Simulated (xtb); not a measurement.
xtb input (GFN2-xTB):

```bash
xtb mol.xyz --gfn 2 --sp --chrg 0 --uhf 2
```
mol.xyz:
```
5

Al    -0.00653357     0.01315504    -0.00794229
F     -1.39024871    -0.84274989    -0.23757517
F      0.07204872     1.54413220    -0.58607768
O      1.32366063    -0.62215038     0.79430802
H      1.35945132    -1.50625337     1.16166128
```

Output:

```
-----------------------------------------------------------
     |                   =====================                   |
     |                           x T B                           |
     |                   =====================                   |
     |                         S. Grimme                         |
     |          Mulliken Center for Theoretical Chemistry        |
     |                    University of Bonn                     |
      -----------------------------------------------------------

   xtb is free software: you can redistribute it and/or modify it under
   the terms of the GNU Lesser General Public License as published by
   the Free Software Foundation, either version 3 of the License, or
   (at your option) any later version.

   xtb is distributed in the hope that it will be useful,
   but WITHOUT ANY WARRANTY; without even the implied warranty of
   MERCHANTABILITY or FITNESS FOR A PARTICULAR PURPOSE.  See the
   GNU Lesser General Public License for more details.

   Cite this work as:
   * C. Bannwarth, E. Caldeweyher, S. Ehlert, A. Hansen, P. Pracht,
     J. Seibert, S. Spicher, S. Grimme, WIREs Comput. Mol. Sci., 2020, 11,
     e01493. DOI: 10.1002/wcms.1493

   for GFN2-xTB:
   * C. Bannwarth, S. Ehlert and S. Grimme., J. Chem. Theory Comput., 2019,
     15, 1652-1671. DOI: 10.1021/acs.jctc.8b01176
   for GFN1-xTB:
   * S. Grimme, C. Bannwarth, P. Shushkov, J. Chem. Theory Comput., 2017,
     13, 1989-2009. DOI: 10.1021/acs.jctc.7b00118
   for GFN0-xTB:
   * P. Pracht, E. Caldeweyher, S. Ehlert, S. Grimme, ChemRxiv, 2019, preprint.
     DOI: 10.26434/chemrxiv.8326202.v1
   for GFN-FF:
   * S. Spicher and S. Grimme, Angew. Chem. Int. Ed., 2020, 59, 15665-15673.
     DOI: 10.1002/anie.202004239

   for ALPB and GBSA implicit solvation:
   * S. Ehlert, M. Stahn, S. Spicher, S. Grimme, J. Chem. Theory Comput.,
     2021, 17, 4250-4261. DOI: 10.1021/acs.jctc.1c00471

   for ddCOSMO and CPCM-X implicit solvation:
   * M. Stahn, S. Ehlert, S. Grimme, J. Phys. Chem. A,
     2023, XX, XXXX-XXXX. DOI: 10.1021/acs.jpca.3c04382

   for DFT-D4:
   * E. Caldeweyher, C. Bannwarth and S. Grimme, J. Chem. Phys., 2017,
     147, 034112. DOI: 10.1063/1.4993215
   * E. Caldeweyher, S. Ehlert, A. Hansen, H. Neugebauer, S. Spicher,
     C. Bannwarth and S. Grimme, J. Chem. Phys., 2019, 150, 154122.
     DOI: 10.1063/1.5090222
   * E. Caldeweyher, J.-M. Mewes, S. Ehlert and S. Grimme, Phys. Chem. Chem. Phys.
     2020, 22, 8499-8512. DOI: 10.1039/D0CP00502A

   for sTDA-xTB:
   * S. Grimme and C. Bannwarth, J. Chem. Phys., 2016, 145, 054103.
     DOI: 10.1063/1.4959605

   in the mass-spec context:
   * V. Asgeirsson, C. Bauer and S. Grimme, Chem. Sci., 2017, 8, 4879.
[...]
 dE (eV)             :    6.683
 oscillator strength :  0.53965E-01

 SCC (total)                   0 d,  0 h,  0 min,  0.004 sec
 SCC setup                      ...        0 min,  0.000 sec (  1.673%)
 Dispersion                     ...        0 min,  0.000 sec (  0.664%)
 classical contributions        ...        0 min,  0.000 sec (  0.279%)
 integral evaluation            ...        0 min,  0.000 sec ( 11.295%)
 iterations                     ...        0 min,  0.002 sec ( 60.795%)
 molecular gradient             ...        0 min,  0.001 sec ( 13.825%)
 printout                       ...        0 min,  0.000 sec ( 11.303%)

         :::::::::::::::::::::::::::::::::::::::::::::::::::::
         ::                     SUMMARY                     ::
         :::::::::::::::::::::::::::::::::::::::::::::::::::::
         :: total energy             -15.104991046908 Eh    ::
         :: gradient norm              0.072359204262 Eh/a0 ::
         :: HOMO-LUMO gap              3.786719234441 eV    ::
         ::.................................................::
         :: SCC energy               -15.164050418661 Eh    ::
         :: -> isotropic ES            0.040674785766 Eh    ::
         :: -> anisotropic ES         -0.000905455224 Eh    ::
         :: -> anisotropic XC         -0.002318489781 Eh    ::
         :: -> dispersion             -0.001545359437 Eh    ::
         :: repulsion energy           0.059059371752 Eh    ::
         :: add. restraining           0.000000000000 Eh    ::
         :: total charge               0.000000000000 e     ::
         :::::::::::::::::::::::::::::::::::::::::::::::::::::

           -------------------------------------------------
          |                Property Printout                |
           -------------------------------------------------

    * Orbital Energies and Occupations

         #    Occupation            Energy/Eh            Energy/eV
      -------------------------------------------------------------
         1        2.0000           -0.8287841             -22.5524
         2        2.0000           -0.8207848             -22.3347
         3        2.0000           -0.7246451             -19.7186
         4        2.0000           -0.6137965             -16.7023
         5        2.0000           -0.5500064             -14.9664
         6        2.0000           -0.5361287             -14.5888
         7        2.0000           -0.5345683             -14.5463
         8        2.0000           -0.5300059             -14.4222
         9        1.9980           -0.5258522             -14.3092
        10        1.9976           -0.5256697             -14.3042
        11        1.9092           -0.5221421             -14.2082
        12        1.0953           -0.5178159             -14.0905
        13        1.0000           -0.2722328              -7.4078 (HOMO)
        14                         -0.1330734              -3.6211 (LUMO)
        15                         -0.0304819              -0.8295
        16                         -0.0160179              -0.4359
        17                         -0.0010280              -0.0280
        18                          0.0038191               0.1039
        19                          0.1016665               2.7665
        20                          0.4710121              12.8169
        21                          0.8852298              24.0883
        22                          1.0602630              28.8512
      -------------------------------------------------------------
                  HL-Gap            0.1391594 Eh            3.7867 eV
             Fermi-level           -0.3613035 Eh           -9.8316 eV

     #   Z          covCN         q      C6AA      α(0)
     1  13 Al       2.088     0.329   157.732    29.618
     2   9 F        0.672    -0.163    10.877     3.893
     3   9 F        0.672    -0.152    10.771     3.874
     4   8 O        1.540    -0.349    19.957     6.026
     5   1 H        0.815     0.335     0.623     1.239

 Mol. C6AA /au·bohr⁶  :        546.711778
 Mol. C8AA /au·bohr⁸  :      27940.154079
 Mol. α(0) /au        :         44.651103

Wiberg/Mayer (AO) data.
largest (>0.10) Wiberg bond orders for each atom

 ---------------------------------------------------------------------------
     #   Z sym  total        # sym  WBO       # sym  WBO       # sym  WBO
 ---------------------------------------------------------------------------
     1  13 Al   2.955 --     4 O    0.990     2 F    0.986     3 F    0.949
     2   9 F    1.257 --     1 Al   0.986     4 O    0.149     3 F    0.120
     3   9 F    1.221 --     1 Al   0.949     4 O    0.149     2 F    0.120
     4   8 O    2.141 --     1 Al   0.990     5 H    0.854     2 F    0.149
                             3 F    0.149
     5   1 H    0.888 --     4 O    0.854
 ---------------------------------------------------------------------------

Topologies differ in total number of bonds
Writing topology from bond orders to xtbtopo.mol

molecular dipole:
                 x           y           z       tot (Debye)
 q only:        0.392      -0.720       0.449
   full:        0.452      -0.880       0.537       2.862
molecular quadrupole (traceless):
                xx          xy          yy          xz          yz          zz
 q only:       -1.664      -3.250       0.768       0.617      -1.655       0.896
  q+dip:       -1.751      -3.768       0.926       0.943      -2.081       0.825
   full:       -1.106      -3.663       1.837       2.260      -3.458      -0.731

           -------------------------------------------------
          | TOTAL ENERGY              -15.104991046908 Eh   |
          | GRADIENT NORM               0.072359204262 Eh/α |
          | HOMO-LUMO GAP               3.786719234441 eV   |
           -------------------------------------------------
Note: The following floating-point exceptions are signalling: IEEE_DENORMAL
normal termination of xtb

------------------------------------------------------------------------
------------------------------------------------------------------------
 total:
 SCF:
```
